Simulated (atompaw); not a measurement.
## What one change does to a pseudopotential (astatine (At), PAW (atompaw))

- Element: At
- Generator: atompaw 4.2.0.5
- Type: PAW
- Functional: PBE
- Relativity: scalar-relativistic
- Frozen core: [Xe] 4f14
- Valence charge: 17
- Reference configuration: 5d10 6s2 6p5
- Partial waves: 6s (bound): rc 1.90 bohr; 6s channel at 1.55 Ry: rc 1.90 bohr; 6p (bound): rc 2.50 bohr; 6p channel at 2.3 Ry: rc 2.50 bohr; 5d (bound): rc 1.95 bohr; 5d channel at -1.65 Ry: rc 1.95 bohr
- Local potential: bessel scheme, radius 1.90 bohr
- Core correction: smooth core density matched at 1.60 bohr
- Augmentation charge: besselshape compensation charge, radius 2.40 bohr; PAW radius 2.50 bohr; waves and projectors: custom rrkj vanderbiltortho

Change: augmentation besselshape compensation charge, radius 2.40 bohr; PAW radius 2.50 bohr; waves and projectors: custom polynom vanderbiltortho.

Cutoffs: the cutoffs (Ry, on a coarse ladder) from which the occupation-weighted sum of valence levels, in a spherical-Bessel basis at the reference potential, stays within 10 and 1 mRy of its value at 400 Ry; they do not see the model core or the augmentation charge, which bear on the density cutoff.

Task: What does the change do?

Result: The potential gets harder (35 Ry and 50 Ry → 45 Ry and 70 Ry); the range in which the s phases agree narrows (upper end at the end of the scan → 3.6); neither file shows a bound ghost.

| quantity | base | changed |
| --- | --- | --- |
| cutoff, loose | 35 Ry | 45 Ry |
| cutoff, tight | 50 Ry | 70 Ry |
| loose cutoff by channel (10 mRy a level) | s 8 Ry, p 6 Ry, d 25 Ry | s 12 Ry, p 6 Ry, d 25 Ry |
| bound ghosts | none | none |
| s: phases at 2.50 bohr within 0.05 rad from the reference energy up to (Ry; the scan ends near 5) | to the end of the scan | 3.6 |
| p: phases at 2.50 bohr within 0.05 rad from the reference energy up to (Ry; the scan ends near 5) | 4.8 | to the end of the scan |
| d: phases at 2.50 bohr within 0.05 rad from the reference energy up to (Ry; the scan ends near 5) | to the end of the scan | to the end of the scan |
| lowest overlap eigenvalue by channel | s 0.41, p 0.50, d 0.09 | s 0.18, p 0.29, d 0.92 |

 The cutoffs see the waves, projectors and local potential, not the compensation charge or the core.

Time and hardware: of two timed runs behind this, the shorter took 7.2 s of wall time and the longer 8.1 s, on one thread (processor not recorded).
